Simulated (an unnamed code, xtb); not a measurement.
**Relative energy of two structures of C4H10AlN**

Structure I is a singlet given by its coordinates and structure II is `C=C[CH2][Al]([CH3])[NH2]`, a singlet. Both are isolated molecules in the gas phase, relaxed with PBE-D3(BJ)/def2-SVP; the shapes shown needn't be the lowest conformers.

I (Å):

```yaml
atoms:
  - { symbol: C, position_ang: [-1.1657, -2.0715, 3.0152] }
  - { symbol: C, position_ang: [-1.3334, -0.8223, 2.5244] }
  - { symbol: C, position_ang: [1.7658, -0.7872, 1.0436] }
  - { symbol: C, position_ang: [-0.2483, 1.9890, 0.9834] }
  - { symbol: Al, position_ang: [0.0623, 0.1033, 1.4909] }
  - { symbol: N, position_ang: [-0.7686, 1.0650, -0.1209] }
  - { symbol: H, position_ang: [-1.9333, -2.5967, 3.6156] }
  - { symbol: H, position_ang: [-0.2366, -2.6467, 2.8409] }
  - { symbol: H, position_ang: [-2.3029, -0.3386, 2.7660] }
  - { symbol: H, position_ang: [1.6079, -1.8269, 0.6857] }
  - { symbol: H, position_ang: [2.3322, -0.2465, 0.2560] }
  - { symbol: H, position_ang: [2.4342, -0.8524, 1.9288] }
  - { symbol: H, position_ang: [0.5526, 2.6459, 0.5969] }
  - { symbol: H, position_ang: [-1.0673, 2.6052, 1.3982] }
  - { symbol: H, position_ang: [-0.3026, 1.1854, -1.0280] }
  - { symbol: H, position_ang: [-1.7827, 1.1211, -0.2722] }
```

Close contacts (Å): C1–C2 1.35, C2–Al5 1.97, C3–Al5 1.97, C4–Al5 1.98, C4–N6 1.53, Al5–N6 2.05, C1–H7 1.11, C1–H8 1.11, C2–H9 1.11, C3–H10 1.11, C3–H11 1.11, C3–H12 1.11, C4–H13 1.11, C4–H14 1.11, N6–H15 1.03, N6–H16 1.03.

II (Å):

```xyz
16

C     0.9155   -1.4420    1.7167
C     1.0890   -0.1061    1.6177
C     0.0232    0.9246    1.4545
C    -1.1388    2.9502   -1.1546
Al   -0.2668    1.3230   -0.4777
N     0.3088    0.0454   -1.5832
H    -0.0917   -1.8923    1.7396
H     1.7731   -2.1277    1.7920
H     2.1286    0.2747    1.6018
H    -0.9555    0.5657    1.8464
H     0.2637    1.8659    1.9933
H    -1.2662    2.9425   -2.2567
H    -2.1436    3.0862   -0.7003
H    -0.5512    3.8560   -0.8916
H     0.7674   -0.8001   -1.2307
H     0.2319    0.0126   -2.6014
```

Runs give these differences E(II) − E(I): GFN2-xTB −144.1 kJ/mol; HF/STO-3G −98.1 kJ/mol (at GFN2-xTB geometries); r2SCAN-D4/def2-SVP −122.6 kJ/mol (at GFN2-xTB geometries).

Task: Estimate E(II) − E(I) at the level CCSD(T)/def2-SVP + ΔMP2/def2-TZVPP.

Result: Calculated at CCSD(T)/def2-SVP + ΔMP2/def2-TZVPP: E(II) − E(I) = −120.5 kJ/mol, so structure II lies lower.

Level by level:

| level | geometry | E(II) − E(I) (kJ/mol) | departure from the last row (kJ/mol) | job, with rough time for the two |
| --- | --- | --- | --- | --- |
| GFN2-xTB | GFN2-xTB | −144.1 | −23.6 | optimisation |
| HF/STO-3G | GFN2-xTB | −98.1 | +22.4 | single point, 0.34 s |
| r2SCAN-D4/def2-SVP | GFN2-xTB | −122.6 | −2.1 | single point, 3.1 s |
| PBE-D3(BJ)/def2-SVP | PBE-D3(BJ)/def2-SVP | −115.4 | +5.1 | optimisation, 65 s |
| HF/def2-SVP | PBE-D3(BJ)/def2-SVP | −115.0 | +5.5 | part of the CCSD(T) run |
| MP2/def2-SVP | PBE-D3(BJ)/def2-SVP | −119.2 | +1.3 | part of the CCSD(T) run |
| CCSD(T)/def2-SVP | PBE-D3(BJ)/def2-SVP | −112.1 | +8.4 | single point |
| CCSD(T)/def2-SVP + ΔMP2/def2-TZVPP | PBE-D3(BJ)/def2-SVP | −120.5 |  | single point, 38 s |

The levels shown agree on the order. The largest departure from CCSD(T)/def2-SVP + ΔMP2/def2-TZVPP is that of GFN2-xTB, 23.6 kJ/mol. The last row adds to CCSD(T) the change of the MP2 difference between the two basis sets, here −8.4 kJ/mol.

With thermal terms from frequencies at re-optimised GFN2-xTB minima (ideal gas, soft modes damped towards free rotors, one conformer each, 298.15 K, 1 atm): the zero-point term adds −2.5 kJ/mol; ΔH is −122.1 and ΔG −123.7 kJ/mol.

The correlated steps freeze 10 core orbitals. Programs: unnamed code, xtb 6.7.1; the last row on 2 threads of Intel(R) Xeon(R) 6975P-C (Granite Rapids) on a shared host.
